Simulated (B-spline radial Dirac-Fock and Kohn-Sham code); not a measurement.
Method: Dirac-Fock (average of configuration) total-energy differences with a finite nucleus, the Breit interaction including its frequency dependence, and self-energy and vacuum-polarisation corrections. Computed with a B-spline atomic structure program. No correlation.

Q: Identify the element and charge state from the binding energies below (tabulated ground configuration; the least bound level is included).

```tsv
level	binding energy (eV)
K	192114.4
L1	46764.9
L3	35951.1
M1	18520.6
M2,3	16377.0
```

A: Ds⁹⁵⁺: Z = 110 with 15 electrons, [Ne] 3s2 3p3. The hydrogen-like estimate √(E/Ry) = 118.8 for the K level lies 8.8 above Z (screening lowers it, relativity raises it); the outermost level, at 16377.0 eV, fixes the charge.
